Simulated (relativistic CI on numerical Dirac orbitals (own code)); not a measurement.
Calculated at this level of theory: Dirac-Coulomb-Breit CI, separate exchange-only KLI orbitals for each configuration, model QED (radiative potential, 1s self-energy scaled to tabulated hydrogen-like ionisation energies), unscaled Slater integrals (own radial code, finite nucleus).

The strongest absorption lines from the ground level of an ion, among the configurations computed and to levels below about 526 eV (vacuum wavelength in Å, gf): 39.863 (6.9), 40.263 (2.6), 42.183 (2.4), 57.347 (2.9), 58.638 (5.7), 65.889 (2.1), 67.682 (3.7), 69.271 (2.3).

Question: Which ion is it?
A. Bh³⁸⁺
B. Rf³⁵⁺
C. Md³²⁺
D. Rf³⁷⁺

Answer: B. Rf³⁵⁺ has 69 electrons and the ground level 5s2 5p6 5d 2D_3/2; the strongest line goes to 5s2 5p5 5d2 2D°_3/2. The pattern of lines fixes the number of electrons, and along that sequence the line energies rise steadily with the charge (about as its square where n changes within one kind of shell, about linearly where n is kept but much faster in heavy ions where fine structure, which grows about as Z⁴, sets the gap, and irregularly where shells cross), which fixes Z. Configurations outside the model, such as inner-shell arrays, can give stronger lines. At this charge energies of transitions that change n are usually good to better than 1 %, and those within a shell (Δn = 0) to a few per cent.

LS names give the leading component of a level, which can be under half, so a name can repeat, a term be missing and a line seem to break the LS rules.

Time and hardware: the calculation behind this needed 1.5 s on one thread of Intel Xeon 6975P-C (Granite Rapids). The host was shared with other jobs, which can slow a run.
